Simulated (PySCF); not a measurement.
## Spinor energies of Ra⁶¹⁺ (radium, charge +61)

Start: [Ar] 3d9; 3d3/2 filled at m_j = -1/2, +1/2, +3/2; 3d5/2 filled at m_j = -5/2, -3/2, -1/2, +1/2, +3/2, +5/2. Calculated with PySCF 2.14 in an even-tempered Gaussian basis (15 s from 19 bohr⁻², ratio 2.8; 13 p from 25 bohr⁻², ratio 2.8; 8 d from 25 bohr⁻², ratio 2.8; 3 f from 90 bohr⁻², ratio 3): generalised Hartree-Fock with the X2C-1e Hamiltonian and a Gaussian nucleus; one run each with spin-orbit coupling (SO) screened by Boettger's factors, then bare. This is a chosen level, not necessarily the ground level.

```tsv
spinor shell	electrons	ε, screened SO (eV)	ε, bare SO (eV)	weight of nominal j (bare SO)	rms radius, bare SO (bohr)
1s1/2	2	-108406.5	-108403.8	1.000	0.0163
2s1/2	2	-23178.6	-23178.0	1.000	0.0659
2p1/2	2	-22455.7	-22524.4	1.000	0.0552
2p3/2	4	-19362.7	-19344.8	1.000	0.0644
3s1/2	2	-8429.0	-8428.9	1.000	0.165
3p1/2	2	-8108.4	-8124.8	1.000	0.156
3p3/2	4	-7358.4	-7354.0	1.000	0.174
3d3/2	3	-6892.3	-6905.3	1.000	0.149
3d5/2	6	-6734.9	-6727.2	1.000	0.153
```

```
   quantity   screened SO       bare SO
E (hartree)  -21704.30979  -21707.15676
        M_J           3/2           3/2
       ⟨J²⟩         3.750         3.750
       ⟨L²⟩         6.135         6.143
       ⟨S²⟩         0.885         0.893
```

Each row is a mean over spinors that exchange with the open shell spreads, by up to 31.668 eV (3p1/2).

Breit and QED terms are absent; they matter most for the inner s and p1/2 levels.

Densities and radii are taken from the X2C orbitals without a picture-change correction, which distorts them close to the nucleus.
